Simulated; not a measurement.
All-electron atom: neutral moscovium in [Rn] 5f14 6d10 7s1 7p3 7d1 (a chosen configuration; the ground configuration is not known). Method: scalar-relativistic Kohn-Sham, LDA (Slater exchange, Perdew-Wang correlation), spin-unpolarised, spherical densities, finite nucleus; Fermi nuclear charge, rms radius 6.1 fm (estimated from 0.836 A^(1/3) + 0.57 fm); computed with a radial shooting solver on a logarithmic mesh with Libxc functionals.

Local quantities along the radius. ELF = 1/(1 + alpha^2) is the electron localisation function; alpha = (tau - tau_W)/tau_unif compares the Pauli kinetic energy density with that of the uniform gas; 4 pi r^2 rho is in e/bohr; r v_xc is r times the local exchange-correlation potential (hartree bohr); s = |grad rho|/(2 (3 pi^2)^(1/3) rho^(4/3)) is the reduced gradient. tau is taken from the large components.

| r (bohr) | ELF | alpha | 4 pi r^2 rho | r v_xc | s |
|---|---|---|---|---|---|
| 0.0007405 | 1.000 | 0.01344 | 60.90 | -0.1509 | 1.090 |
| 0.001053 | 1.000 | 0.01844 | 84.28 | -0.1892 | 0.9476 |
| 0.001497 | 0.999 | 0.02689 | 112.4 | -0.2342 | 0.8469 |
| 0.002112 | 0.998 | 0.04199 | 142.1 | -0.2840 | 0.7863 |
| 0.003003 | 0.995 | 0.07350 | 169.2 | -0.3387 | 0.7614 |
| 0.00427 | 0.979 | 0.1471 | 184.6 | -0.3922 | 0.7720 |
| 0.006071 | 0.896 | 0.3400 | 181.1 | -0.4384 | 0.8045 |
| 0.008633 | 0.595 | 0.8250 | 162.4 | -0.4757 | 0.7878 |
| 0.01227 | 0.337 | 1.402 | 152.9 | -0.5248 | 0.5699 |
| 0.01745 | 0.477 | 1.048 | 182.5 | -0.6264 | 0.3120 |
| 0.02482 | 0.734 | 0.6024 | 233.8 | -0.7656 | 0.3232 |
| 0.03501 | 0.687 | 0.6748 | 234.5 | -0.8604 | 0.4548 |
| 0.04978 | 0.365 | 1.320 | 193.6 | -0.9094 | 0.3990 |
| 0.07078 | 0.547 | 0.9103 | 222.9 | -1.073 | 0.1920 |
| 0.1006 | 0.662 | 0.7147 | 231.0 | -1.224 | 0.3590 |
| 0.1431 | 0.342 | 1.388 | 167.9 | -1.242 | 0.2940 |
| 0.2035 | 0.667 | 0.7072 | 191.3 | -1.463 | 0.2203 |
| 0.2893 | 0.483 | 1.036 | 119.1 | -1.414 | 0.5047 |
| 0.4114 | 0.455 | 1.094 | 80.20 | -1.405 | 0.1971 |
| 0.5803 | 0.614 | 0.7936 | 70.29 | -1.519 | 0.3791 |
| 0.8251 | 0.433 | 1.144 | 36.21 | -1.391 | 0.4528 |
| 1.173 | 0.576 | 0.8579 | 20.60 | -1.320 | 0.4989 |
| 1.668 | 0.449 | 1.107 | 8.973 | -1.157 | 0.7290 |
| 2.372 | 0.325 | 1.442 | 3.269 | -0.9681 | 0.9194 |
| 3.373 | 0.297 | 1.538 | 1.168 | -0.8125 | 1.230 |
| 4.796 | 0.058 | 4.033 | 0.3426 | -0.6473 | 1.750 |
| 6.819 | 0.019 | 7.231 | 0.1402 | -0.5714 | 1.357 |
| 9.619 | 0.021 | 6.850 | 0.08030 | -0.5554 | 1.709 |
| 13.68 | 0.007 | 11.67 | 0.02461 | -0.4471 | 3.653 |
| 19.45 | 0.001 | 42.81 | 0.002464 | -0.2529 | 10.83 |

On this mesh the ELF has minima near r = 0.012, 0.050, 0.14, 0.34, 0.83 bohr, which separate the shells, and maxima near 0.029 (0.76), 0.084 (0.68), 0.24 (0.68), 0.49 (0.64), 1.2 (0.58).

Time and hardware: the calculation behind this took 0.24 s of wall time on one thread (processor not recorded).
